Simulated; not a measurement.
Cf III, 96 electrons, occupied as [Rn] 5f9 6f1 (not the ground configuration).

Method: Dirac Kohn-Sham, LDA (Slater exchange, Perdew-Wang correlation), spin-unpolarised, spherical densities, point nucleus; open shells are shared between the two j in proportion to 2j + 1; computed with a radial shooting solver on a logarithmic mesh with Libxc functionals.

Energy parts (eV):
total: -900467.50
kinetic: 1149868.32
electron-nucleus: -2366579.58
Hartree: 330464.25
exchange-correlation: -14220.49

Orbitals (lengths in bohr, moments of r in powers of bohr; r(max) is where P^2 peaks; r(90%) holds 90 % of the orbital's charge):
| orbital | occ. | eigenvalue (eV) | <1/r> | r(max) | r(90%) | small-component weight |
|---|---|---|---|---|---|---|
| 1s1/2 | 2 | -135380.0 | 138.9 | 0.007188 | 0.0231 | 1.48e-01 |
| 2s1/2 | 2 | -25929.04 | 35.60 | 0.04391 | 0.0813 | 3.54e-02 |
| 2p1/2 | 2 | -25046.74 | 35.43 | 0.03074 | 0.0700 | 3.55e-02 |
| 2p3/2 | 4 | -19778.94 | 24.52 | 0.04051 | 0.0848 | 2.92e-02 |
| 3s1/2 | 2 | -6691.890 | 12.83 | 0.1245 | 0.198 | 1.23e-02 |
| 3p1/2 | 2 | -6292.210 | 12.70 | 0.1148 | 0.190 | 1.22e-02 |
| 3p3/2 | 4 | -5058.267 | 9.804 | 0.1340 | 0.217 | 1.03e-02 |
| 3d3/2 | 4 | -4443.898 | 9.711 | 0.1025 | 0.194 | 1.02e-02 |
| 3d5/2 | 6 | -4203.403 | 9.169 | 0.1075 | 0.201 | 9.79e-03 |
| 4s1/2 | 2 | -1782.827 | 5.500 | 0.2762 | 0.413 | 4.56e-03 |
| 4p1/2 | 2 | -1599.900 | 5.381 | 0.2716 | 0.415 | 4.46e-03 |
| 4p3/2 | 4 | -1267.758 | 4.383 | 0.3083 | 0.468 | 3.73e-03 |
| 4d3/2 | 4 | -982.4822 | 4.212 | 0.2950 | 0.471 | 3.52e-03 |
| 4d5/2 | 6 | -922.9653 | 4.020 | 0.3052 | 0.486 | 3.35e-03 |
| 4f5/2 | 6 | -546.7464 | 3.778 | 0.2554 | 0.482 | 3.01e-03 |
| 4f7/2 | 8 | -530.4301 | 3.706 | 0.2598 | 0.490 | 2.94e-03 |
| 5s1/2 | 2 | -425.3386 | 2.490 | 0.5638 | 0.831 | 1.57e-03 |
| 5p1/2 | 2 | -350.9212 | 2.375 | 0.5765 | 0.865 | 1.46e-03 |
| 5p3/2 | 4 | -265.8711 | 1.994 | 0.6503 | 0.980 | 1.19e-03 |
| 5d3/2 | 4 | -157.9371 | 1.775 | 0.6910 | 1.10 | 9.80e-04 |
| 5d5/2 | 6 | -145.2951 | 1.699 | 0.7144 | 1.14 | 9.20e-04 |
| 6s1/2 | 2 | -79.4542 | 1.046 | 1.182 | 1.83 | 3.86e-04 |
| 6p1/2 | 2 | -57.1453 | 0.9318 | 1.279 | 2.05 | 3.12e-04 |
| 6p3/2 | 4 | -43.1913 | 0.7727 | 1.484 | 2.40 | 2.27e-04 |
| 5f5/2 | 3.85714 | -28.5698 | 1.194 | 0.8584 | 1.77 | 4.88e-04 |
| 5f7/2 | 5.14286 | -26.8273 | 1.160 | 0.8759 | 1.83 | 4.64e-04 |
| 7s1/2 | 0 | -19.5323 | 0.4121 | 2.788 | 4.40 | 7.07e-05 |
| 6d3/2 | 0 | -19.2635 | 0.5399 | 1.955 | 3.50 | 1.10e-04 |
| 6d5/2 | 0 | -18.2313 | 0.5139 | 2.046 | 3.66 | 9.96e-05 |
| 7p1/2 | 0 | -14.6678 | 0.3468 | 3.266 | 5.23 | 5.12e-05 |
| 7p3/2 | 0 | -12.6804 | 0.3006 | 3.805 | 5.94 | 4.02e-05 |
| 6f5/2 | 0.428571 | -6.2712 | 0.2077 | 5.150 | 8.36 | 1.65e-05 |
| 6f7/2 | 0.571429 | -6.2373 | 0.2065 | 5.198 | 8.42 | 1.68e-05 |
| 7f5/2 | 0 | -3.3787 | 0.1321 | 10.56 | 14.8 | 1.06e-05 |
| 7f7/2 | 0 | -3.3567 | 0.1312 | 10.63 | 14.8 | 1.07e-05 |

The highest occupied level is 6f7/2 at -6.237 eV. The configuration is held as typed, so some empty levels lie below it. Summed over all electrons, <r^2> = 86.70 bohr^2, which gives a Langevin (diamagnetic) susceptibility term of -68.7 x 10^-6 cm^3/mol. The density falls to 0.001 e/bohr^3 at r = 3.98 bohr.

Cost: the calculation behind this took 0.21 s (wall time) on one thread (processor not recorded).
